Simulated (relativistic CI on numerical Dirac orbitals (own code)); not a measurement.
# Level scheme of Fr

Calculated at this level of theory: Dirac-Coulomb-Breit CI, separate exchange-only KLI orbitals for each configuration, QED by a radiative potential, valence Slater integrals scaled by 0.85, P86 correlation estimate, and configurations built on the next ion tied to the tabulated ionisation energy (semi-empirical) (own radial code, finite nucleus).

Configurations in the expansion (outside the closed core [Rn]): 7s, 7p, 8p, 6d, 7d, 8s, 6f, 7f, 9s, 9p, 8d, 5g, 5f, 9d. Levels of other configurations are missing.

The lowest level is 7s ²S1/2, with 100 % of that term; Hund's rules for 7s give ²S with J = 1/2, in agreement.

| No. | Configuration | Term | J | E (cm⁻¹) | % | Landé g | jj configuration (%) |
| --- | --- | --- | --- | --- | --- | --- | --- |
| 1 | 7s | ²S | 1/2 | 0.0 | 100 | 2.002 | 7s (100) |
| 2 | 7p | ²P° | 1/2 | 12021.5 | 100 | 0.666 | 7p1/2 (100) |
| 3 | 7p | ²P° | 3/2 | 13165.0 | 100 | 1.334 | 7p3/2 (100) |
| 4 | 6d | ²D | 5/2 | 16680.9 | 100 | 1.200 | 6d5/2 (100) |
| 5 | 6d | ²D | 3/2 | 16921.7 | 100 | 0.800 | 6d3/2 (100) |
| 6 | 8s | ²S | 1/2 | 19283.1 | 100 | 2.002 | 8s (100) |
| 7 | 8p | ²P° | 1/2 | 22898.1 | 100 | 0.666 | 8p1/2 (100) |
| 8 | 8p | ²P° | 3/2 | 23266.8 | 100 | 1.334 | 8p3/2 (100) |
| 9 | 7d | ²D | 5/2 | 24067.2 | 100 | 1.200 | 7d5/2 (100) |
| 10 | 7d | ²D | 3/2 | 24262.9 | 99 | 0.800 | 7d3/2 (99) |
| 11 | 5f | ²F° | 7/2 | 24993.4 | 100 | 1.143 | 5f7/2 (100) |
| 12 | 5f | ²F° | 5/2 | 24996.3 | 100 | 0.857 | 5f5/2 (100) |
| 13 | 9s | ²S | 1/2 | 25400.4 | 100 | 2.002 | 9s (100) |
| 14 | 9p | ²P° | 1/2 | 27102.4 | 100 | 0.666 | 9p1/2 (100) |
| 15 | 9p | ²P° | 3/2 | 27251.2 | 100 | 1.334 | 9p3/2 (100) |
| 16 | 8d | ²D | 5/2 | 27477.4 | 100 | 1.200 | 8d5/2 (100) |
| 17 | 8d | ²D | 3/2 | 27655.1 | 99 | 0.800 | 8d3/2 (99) |
| 18 | 6f | ²F° | 7/2 | 28121.2 | 100 | 1.143 | 6f7/2 (100) |
| 19 | 6f | ²F° | 5/2 | 28123.7 | 100 | 0.857 | 6f5/2 (100) |
| 20 | 5g | ²G | 9/2 | 28459.2 | 100 | 1.111 | 5g9/2 (100) |
| 21 | 5g | ²G | 7/2 | 28459.2 | 100 | 0.889 | 5g7/2 (100) |
| 22 | 9d | ²D | 5/2 | 29365.6 | 100 | 1.200 | 9d5/2 (100) |
| 23 | 9d | ²D | 3/2 | 29517.9 | 99 | 0.800 | 9d3/2 (99) |
| 24 | 7f | ²F° | 7/2 | 29810.9 | 100 | 1.143 | 7f7/2 (100) |
| 25 | 7f | ²F° | 5/2 | 29812.9 | 100 | 0.857 | 7f5/2 (100) |

Energies count from the lowest computed level; ° marks odd parity. Filled j subshells are mostly left out of the jj labels.

The mean weight of the leading LS term, summed over parents, in these 25 levels is 100 %, and that of the leading jj configuration (from the same eigenvectors) 100 %.

Configurations that consist of the next ion and one excited electron were tied to the tabulated ionisation energy; Rydberg ones are usually within 1,000 to 3,000 cm⁻¹ and the lowest ones within about 6,000 (9,000 in d shells), while levels on excited terms of the next ion carry the error of that term, and the other configurations can be misplaced by 10,000 cm⁻¹ or more. Rates follow the energies as ν³ (E1, M1) or ν⁵ (E2), so rates, branching and lifetimes can be off by large factors. The fine structure of a lone outer electron comes out too small, for d and f at times inverted, and misplaced configurations move strength between like terms. 4 of the 4 excited levels that our extract of the measured tables holds in this range could be paired (the sources list more); they are missed by 395 cm⁻¹ on average and 759 at most, and levels without a partner can miss by more.

Timing: the run behind this took 3.8 s on one thread (processor not recorded).
